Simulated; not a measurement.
Np IV, configuration [Rn] 5f4 (the NIST ground configuration). All-electron calculation, Dirac Kohn-Sham, relativistic LDA (MacDonald-Vosko exchange, VWN5 correlation), spin-unpolarised, spherical densities, finite nucleus; open shells fill j = l - 1/2 first; Fermi nuclear charge, rms radius 5.7436 fm. Program: a radial shooting solver on a logarithmic mesh with Libxc functionals.

Unscreened Slater integrals over Kohn-Sham orbitals (eV). Large and small components are both included. Empty in this configuration: 5f7/2.

F0(5f5/2,5f5/2): 18.565
F2(5f5/2,5f5/2): 9.1546
F4(5f5/2,5f5/2): 5.9351
F0(5f5/2,6p3/2): 15.080
F2(5f5/2,6p3/2): 6.7718
G2(5f5/2,6p3/2): 4.5822
G4(5f5/2,6p3/2): 3.3716
F0(5f5/2,6p1/2): 16.466
G2(5f5/2,6p1/2): 5.9843
F0(5f5/2,6s1/2): 17.551
G3(5f5/2,6s1/2): 5.7515
F0(5f5/2,5f7/2): 18.336
F2(5f5/2,5f7/2): 9.0323
F4(5f5/2,5f7/2): 5.8516
G2(5f5/2,5f7/2): 9.0225
G4(5f5/2,5f7/2): 5.8465
G6(5f5/2,5f7/2): 4.2736
F0(6p3/2,6p3/2): 13.487
F2(6p3/2,6p3/2): 7.4034
F0(6p3/2,6p1/2): 14.286
G2(6p3/2,6p1/2): 7.3842
F0(6p3/2,6s1/2): 14.848
G1(6p3/2,6s1/2): 8.8185
F0(6p3/2,5f7/2): 14.971
F2(6p3/2,5f7/2): 6.8100
G2(6p3/2,5f7/2): 4.7263
G4(6p3/2,5f7/2): 3.4593
F0(6p1/2,6p1/2): 15.326
F0(6p1/2,6s1/2): 16.079
G1(6p1/2,6s1/2): 11.060
F0(6p1/2,5f7/2): 16.322
G4(6p1/2,5f7/2): 4.3694
F0(6s1/2,6s1/2): 16.994
F0(6s1/2,5f7/2): 17.375
G3(6s1/2,5f7/2): 5.7991
F0(5f7/2,5f7/2): 18.116
F2(5f7/2,5f7/2): 8.9199
F4(5f7/2,5f7/2): 5.7762
F6(5f7/2,5f7/2): 4.2209

The calculation behind this took 0.19 s (wall time) on one thread (processor not recorded).
